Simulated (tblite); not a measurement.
Compound: C₆H₇NO₂Si.
Numbering: `[CH2:1]=[C:2]1[O:3][Si@@H:4]([C:5]#[N:6])[CH:7]=[CH:8][C@@H:9]1[OH:10]` (hydrogens: H11, H12 on C1; H13 on Si4; H14 on C7; H15 on C8; H16 on C9; H17 on O10)

Structure used (GFN2-xTB), in Å, numbered top down from 1:
```
atom  x, y, z in Å
C1    -1.9028    1.5807   -0.3950
C2    -0.9278    0.6849   -0.3572
O3     0.3403    0.9898   -0.6964
Si4    1.5788   -0.0542   -0.3933
C5     2.9847    1.1133   -0.0026
N6     3.8922    1.7764    0.2120
C7     1.0106   -0.8834    1.1942
C8    -0.3032   -1.0559    1.2623
C9    -1.1143   -0.7716    0.0265
O10   -0.5542   -1.5718   -1.0028
H11   -2.9102    1.3174   -0.1329
H12   -1.7087    2.5986   -0.6801
H13    1.9458   -0.8537   -1.5525
H14    1.6441   -1.0958    2.0401
H15   -0.8271   -1.4088    2.1381
H16   -2.1765   -0.9994    0.1703
H17   -0.9787   -1.3545   -1.8408
```

Method: GFN2-xTB as coded in tblite; computed harmonic values from a numerical Hessian at the method's own geometry, unscaled. Errors from tens to a few hundred cm⁻¹ against measured bands are possible. Modes of hydrogen on silicon can be 10 to 20 % off. One conformer, not necessarily the lowest.

Harmonic wavenumbers (cm⁻¹): 80.5, 86.2, 97.8, 136.8, 245.0, 265.8, 307.6, 336.6, 344.8, 352.4, 406.2, 432.3, 500.4, 586.6, 624.9, 631.9, 688.7, 709.7, 735.5, 751.3, 786.7, 802.3, 853.2, 890.6, 910.6, 981.5, 1012.6, 1057.4, 1140.1, 1181.7, 1238.6, 1245.5, 1285.1, 1322.9, 1385.9, 1650.8, 1710.8, 2334.1, 2370.0, 2922.2, 3065.4, 3093.7, 3128.9, 3164.7, 3529.1.

A = 2084, B = 909.3, C = 770.5 MHz; mass 153.025 u (most abundant isotopes); point group C1, symmetry number 1.

Zero-point energy?

½Σν̃ = 25693 cm⁻¹ = 73.46 kcal/mol.

Entropy at 350 K, 1 bar (ideal gas, RRHO, classical rotation)?

Translation 41.81, rotation 30.26, vibration 34.29: S = 106.4 cal/(mol K).

And Cp and H(350 K) − H(0)?

Cp = 46.32 cal/(mol K), of which vibrations give 38.38 (their classical limit is 45 R = 89.4); H(350 K) − H(0) = 9.43 kcal/mol without the zero-point energy, 6.65 from vibrations.

Blend soft modes into free rotors: weight 1/[1 + (100 cm⁻¹/ν̃)⁴] for the oscillator and the rest for a rotor with moment μB/(μ + B), μ = h/(8π²ν), B = 10⁻⁴⁴ kg m². What vibrational entropy results?

32.55 cal/(mol K) in place of 34.29, which changes −T·S at 350 K by +0.61 kcal/mol.

Which modes carry the vibrational entropy at 350 K?

80.5 cm⁻¹: 4.19; 86.2 cm⁻¹: 4.06; 97.8 cm⁻¹: 3.81; 136.8 cm⁻¹: 3.16; 245.0 cm⁻¹: 2.05; 265.8 cm⁻¹: 1.91 cal/(mol K); the other 39 give 15.11 together.

How do the functions run with temperature in this model?

```
 T (K)  S (cal/(mol K))  Cp (cal/(mol K))  H − H(0) (kcal/mol)  G − H(0) (kcal/mol)  ln q(vib)
    50             58.6              12.4                 0.47                -2.46       0.27
   100             69.0              18.1                 1.23                -5.66       1.24
298.15             99.3              41.2                 7.16               -22.46       6.29
373.15            109.4              48.4                10.53               -30.29       8.33
   500            125.0              57.9                17.31               -45.17      11.77
   750            151.0              70.1                33.44               -79.78      18.22
  1000            172.2              77.5                51.96              -120.26      24.06
```

q(vib) and H(0) count from the zero-point level.

Hindered rotation and anharmonicity are outside this model. Other conformers, if any are populated, would add a mixing term that is left out. The structure is chiral; the term R ln 2 for an equal mix with its mirror image is left out.

The GFN2-xTB harmonic vibrations run behind this (17 atoms in its input) needed 0.59 s (wall time) on one thread of Intel Xeon 6975P-C, with a peak memory of 0.18 GiB. The host was shared, so the time is rough.
